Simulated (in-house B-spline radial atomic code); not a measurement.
## Binding energies in Bk+

NIST's tabulated ground configuration is [Rn] 5f9 7s1; each binding energy is the energy of the ion with one electron taken from that subshell, relaxed, less that of the parent. Level of theory: Dirac-Kohn-Sham PBE0, spherical fractional occupations, Fermi nucleus of rms radius 5.81532 fm; calculated with a radial B-spline atomic code at the basis-set limit. Energies include first-order Breit, QED and recoil terms.

Caution: exact exchange at fractional occupations of open shells leaves self-interaction of up to several eV.

| subshell | X-ray name | binding energy (eV) | -ε (eV) | relaxation (eV) |
| --- | --- | --- | --- | --- |
| 1s | K | 131864 | 131919.8 | -735.6 |
| 2s | L1 | 25210.9 | 25201.9 | -133.7 |
| 2p1/2 | L2 | 24421.7 | 24365.1 | -179.8 |
| 2p3/2 | L3 | 19446.3 | 19367.6 | -145.5 |
| 3s | M1 | 6505.5 | 6496.1 | -36.6 |
| 3p1/2 | M2 | 6122.7 | 6108.8 | -40.5 |
| 3p3/2 | M3 | 4962.7 | 4938.6 | -37.9 |
| 3d3/2 | M4 | 4364.3 | 4327.2 | -46.8 |
| 3d5/2 | M5 | 4137.2 | 4097.7 | -46.2 |
| 4s | N1 | 1730.2 | 1722.1 | -14.9 |
| 4p1/2 | N2 | 1551.9 | 1543.2 | -15.1 |
| 4p3/2 | N3 | 1241.5 | 1229.1 | -15.3 |
| 4d3/2 | N4 | 958.8 | 944.9 | -15.6 |
| 4d5/2 | N5 | 903.1 | 888.1 | -15.8 |
| 4f5/2 | N6 | 530.7 | 513.8 | -16.8 |
| 4f7/2 | N7 | 515.8 | 498.4 | -17.0 |
| 5s | O1 | 405.2 | 399.7 | -7.2 |
| 5p1/2 | O2 | 332.3 | 326.7 | -7.0 |
| 5p3/2 | O3 | 254.8 | 247.9 | -7.5 |
| 5d3/2 | O4 | 146.9 | 140.0 | -7.1 |
| 5d5/2 | O5 | 135.4 | 128.1 | -7.3 |
| 6s | P1 | 68.83 | 64.02 | -5.14 |
| 6p1/2 | P2 | 46.66 | 42.01 | -4.88 |
| 6p3/2 | P3 | 34.31 | 29.46 | -4.92 |
| 5f | - | 16.86 | 10.51 | -6.23 |
| 7s | - | 11.59 | 9.11 | -2.51 |

Relaxation = -ε minus the binding energy without Breit, QED and recoil terms. With a density functional, K lines can miss by some tenths of a per cent, more in light atoms.

Emission lines follow as differences of binding energies, with λ = 12398.42 eV·Å / E:

```
 line          holes  energy (eV)  wavelength (Å)
 K-L3     1s → 2p3/2     112417.6         0.11029
 K-L2     1s → 2p1/2     107442.2          0.1154
 K-M3     1s → 3p3/2     126901.2        0.097701
L3-M5  2p3/2 → 3d5/2      15309.1         0.80987
L2-M4  2p1/2 → 3d3/2      20057.4         0.61815
L1-M3     2s → 3p3/2      20248.2         0.61232
L3-M1     2p3/2 → 3s      12940.8         0.95809
L2-N4  2p1/2 → 4d3/2      23462.9         0.52843
M5-N7  3d5/2 → 4f7/2       3621.4          3.4237
M4-N6  3d3/2 → 4f5/2       3833.6          3.2341
```

Q: What screening constant σ does Moseley's law, E = (3/4)·13.6057 eV·(Z - σ)², need for K-L3?

A: σ = -7.96.

Moseley's non-relativistic formula needs a falling, then negative, screening constant for heavy elements, because relativity binds the 1s electron more strongly than the formula allows.

Q: What does it cost to remove both a 4d5/2 and a 4f5/2 electron?

A: 1471.1 eV, which is 37.36 eV more than the two single binding energies together.

Q: What does it cost to remove both a 4f7/2 and a 5d5/2 electron?

A: 670.7 eV, which is 19.53 eV more than the two single binding energies together.

Q: What does it cost to remove both a 5d5/2 and a 7s electron?

A: 154.95 eV, which is 7.989 eV more than the two single binding energies together.

Cost: 40 timed runs behind this took 1.5 to 2 s of wall time each (median 1.6 s), on one thread (processor not recorded).
